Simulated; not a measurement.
Polarisability of neutral radon, [Rn], at imaginary frequency. Method: scalar-relativistic Kohn-Sham, PBE, spin-polarised, spherical densities, finite nucleus; Fermi nuclear charge, rms radius 5.6915 fm; computed with a radial shooting solver on a logarithmic mesh with Libxc functionals. Response by self-consistent Sternheimer equations with the Hartree and adiabatic LDA kernel, the relativistic mass of each level held fixed and spin-orbit coupling left out.

w (hartree)  alpha1(iw) (bohr^3)  alpha2(iw) (bohr^5)
0.00266                    36.01                313.9
0.0143                     35.96                313.6
0.0360                     35.70                311.8
0.0697                     34.89                306.0
0.118                      33.04                292.5
0.186                      29.69                267.0
0.280                      24.80                227.5
0.413                      18.99                177.4
0.605                      13.27                124.8
0.892                      8.493                78.36
1.35                       5.019                43.49
2.12                       2.737                20.97
3.59                       1.309                8.463
6.94                      0.4799                2.584
17.5                      0.1101               0.4499

Static values: alpha1 = 36.01 bohr^3 (5.336 angstrom^3; uncoupled 60.58), alpha2 = 313.9 bohr^5, alpha3 = 5972 bohr^7. C6 = 444.7, C8 = 19940, triple-dipole C9 = 11290 atomic units. One-pole (London) frequency 4 C6 / (3 alpha1^2) = 0.457 hartree, against 0.284 for minus the highest occupied eigenvalue. Recommended static value: 35 bohr^3 (Schwerdtfeger and Nagle, 2023 table).

Timing: the run behind this took 1.7 s of wall time on one thread (processor not recorded).
